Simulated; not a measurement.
Mg(OMe)2 (C₂H₆MgO₂). Charge 0, multiplicity 1. Geometry r2SCAN-D4/def2-SVP.

```xyz
11

Mg   -0.010    0.004    0.008
O     1.180    0.353    1.274
C     2.115    0.623    2.250
H     1.644    0.938    3.204
H     2.808    1.437    1.952
H     2.744   -0.262    2.481
O    -1.198   -0.347   -1.259
C    -2.113   -0.624   -2.252
H    -3.119   -0.219   -2.017
H    -2.237   -1.715   -2.413
H    -1.814   -0.189   -3.228
```

LC-ωPBE has ω = 0.4 bohr⁻¹.

Estimate the orbital energies around the gap (eV) with LDA (SPW92)/def2-TZVP, PBE-D4/def2-SVP, r2SCAN-D4/def2-TZVP, B97M-V/def2-TZVP, LC-ωPBE/def2-TZVP.


```tsv
orbital	LDA (SPW92)/def2-TZVP	PBE-D4/def2-SVP	r2SCAN-D4/def2-TZVP	B97M-V/def2-TZVP	LC-ωPBE/def2-TZVP
HOMO−13	-23.58	-23.25	-24.91	-25.69	-29.43
HOMO−12	-23.50	-23.17	-24.83	-25.60	-29.33
HOMO−11	-15.66	-15.46	-16.50	-16.81	-21.19
HOMO−10	-15.54	-15.36	-16.40	-16.71	-21.06
HOMO−9	-10.92	-10.69	-11.01	-11.14	-15.20
HOMO−8	-10.48	-10.29	-10.60	-10.72	-14.76
HOMO−7	-10.14	-9.95	-10.39	-10.46	-14.76
HOMO−6	-10.14	-9.95	-10.39	-10.46	-14.75
HOMO−5	-10.13	-9.94	-10.39	-10.45	-14.74
HOMO−4	-10.13	-9.94	-10.38	-10.45	-14.71
HOMO−3	-5.87	-5.64	-5.98	-6.08	-10.02
HOMO−2	-5.87	-5.64	-5.98	-6.08	-10.02
HOMO−1	-5.73	-5.47	-5.86	-5.96	-9.88
HOMO	-5.73	-5.47	-5.86	-5.96	-9.87
LUMO	-2.06	-1.77	-1.35	-1.85	0.79
LUMO+1	-0.01	0.16	0.69	0.19	2.54
LUMO+2	0.00	0.16	0.70	0.19	2.55
LUMO+3	0.81	1.35	1.73	1.06	3.60
LUMO+4	0.91	1.37	1.86	1.14	3.70
LUMO+5	2.20	3.16	3.16	2.66	4.96
```

Timing: 5 timed runs behind this (inputs of 11 atoms) took 0.8 to 7.5 s of wall time each (median 1.9 s), on 4 threads of Arm Neoverse V1. For example: PBE-D4/def2-SVP single point, 0.8 s; LC-wPBE/def2-TZVP single point, 1.9 s; r2SCAN-D4/def2-TZVP single point, 2.9 s; B97M-V/def2-TZVP single point, 7.5 s. This isn't a like-for-like benchmark. The hosts were shared, so the times are rough. The program was a development build.
